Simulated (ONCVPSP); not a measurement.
**Logarithmic derivatives: cobalt (Co), ONCV**

* Element: cobalt
* Generator: ONCVPSP 4.0.1
* Type: optimised norm-conserving Vanderbilt (ONCV)
* Functional: LDA (Perdew-Wang 92)
* Relativity: scalar-relativistic
* Frozen core: [Ne]
* Valence charge: 17
* Reference configuration: 3s2 3p6 3d7 (charge +2)
* Partial waves: 3s: rc 1.25 bohr, ncon 3, nbas 7, qcut 11.8 1/bohr, 3 projectors, debl 0.6 Ha; 3p: rc 1.10 bohr, ncon 5, nbas 10, qcut 12 1/bohr, 1 projector; 3d: rc 1.50 bohr, ncon 3, nbas 7, qcut 8.4 1/bohr, 3 projectors, debl 1.9 Ha
* Local potential: polynomial inside 1.05 bohr (lpopt 5, dvloc0 4 Ha)
* Core correction: Teter function fitted to the true core (icmod 2), fcfact 0.45

In the s channel the program set the typed energies aside and used -4.448, 0.250, 0.850 Ha.

The phase is arctan(r·R′/R) of the radial function R(r), unwrapped; energies in Ha, scanned from -6 to 5 Ha. A pole is an energy at which the radial function vanishes at the test radius. The pseudo phase is shifted by a multiple of π to meet the all-electron one at the reference energy, and phase errors are pseudo minus all-electron; the curves can meet again beyond the range given. Levels narrower than the energy grid can be missing from the lists of poles.

Question: For each channel, where are the poles, and over which energies does the pseudopotential scatter like the atom?

Answer:

```
channel  radius (bohr)  reference energy (Ha)  poles, all-electron  poles, pseudo  unbroken range about the reference energy with phases within 0.05 rad  phase error 1 Ha above the reference energy (rad)
      s           1.27                  -4.45                -3.67          -3.67                                                        the whole range                                             -0.000
      p           1.12                  -3.11                -1.35          -1.34                                                              below 3.8                                             +0.001
      d           1.52                  -1.01                -0.47          -0.47                                                        the whole range                                             -0.000
```

Phases in the s channel:

```csv
E (Ha),all-electron,pseudo
-5.96,0.730,0.730
-5.68,0.469,0.469
-5.40,0.023,0.023
-5.12,-0.548,-0.548
-4.84,-0.982,-0.982
-4.56,-1.237,-1.237
-4.28,-1.389,-1.389
-4.00,-1.488,-1.488
-3.72,-1.559,-1.559
-3.44,-1.614,-1.614
-3.16,-1.659,-1.659
-2.88,-1.698,-1.698
-2.60,-1.732,-1.732
-2.32,-1.765,-1.765
-2.04,-1.798,-1.798
-1.76,-1.830,-1.830
-1.48,-1.864,-1.864
-1.20,-1.901,-1.901
-0.92,-1.941,-1.941
-0.64,-1.986,-1.986
-0.36,-2.038,-2.038
-0.08,-2.100,-2.100
0.20,-2.175,-2.175
0.48,-2.268,-2.268
0.76,-2.385,-2.385
1.04,-2.534,-2.534
1.32,-2.721,-2.721
1.60,-2.947,-2.947
1.88,-3.198,-3.198
2.16,-3.448,-3.447
2.44,-3.669,-3.668
2.72,-3.850,-3.849
3.00,-3.993,-3.992
3.28,-4.104,-4.104
3.56,-4.192,-4.192
3.84,-4.263,-4.263
4.12,-4.320,-4.320
4.40,-4.367,-4.367
4.68,-4.407,-4.407
4.96,-4.441,-4.441
```

Cost: the ONCVPSP run behind this needed 7 s of wall time on one thread (processor not recorded).
